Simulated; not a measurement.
Values are calculated unless marked as measured or tabulated.
All-electron atom: Lr2+ in [Rn] 5f14 7s1. Code: a radial shooting solver on a logarithmic mesh with Libxc functionals. Model: scalar-relativistic Kohn-Sham, PBE, spin-polarised, spherical densities, finite nucleus; open shells are filled with parallel spins first (spin-orbit coupling, left out, can overturn this in heavy ions); Fermi nuclear charge, rms radius 5.95 fm (estimated from 0.836 A^(1/3) + 0.57 fm).

Unscreened Slater integrals over Kohn-Sham orbitals (eV). They are taken over the spin-up orbitals.

| integral | value |
|---|---|
| F0(7s,7s) | 8.2109 |
| F0(7s,5f) | 10.376 |
| G3(7s,5f) | 0.56068 |
| F0(7s,6p) | 9.9356 |
| G1(7s,6p) | 1.1839 |
| F0(7s,6s) | 10.219 |
| G0(7s,6s) | 0.42662 |
| F0(5f,5f) | 25.145 |
| F2(5f,5f) | 12.438 |
| F4(5f,5f) | 8.1265 |
| F6(5f,5f) | 5.9721 |
| F0(5f,6p) | 18.864 |
| F2(5f,6p) | 7.9374 |
| G2(5f,6p) | 4.8316 |
| G4(5f,6p) | 3.6014 |
| F0(5f,6s) | 22.366 |
| G3(5f,6s) | 6.6480 |
| F0(6p,6p) | 16.364 |
| F2(6p,6p) | 8.9311 |
| F0(6p,6s) | 18.107 |
| G1(6p,6s) | 10.837 |
| F0(6s,6s) | 20.861 |

The calculation behind this needed 0.48 s of wall time on one thread (processor not recorded).
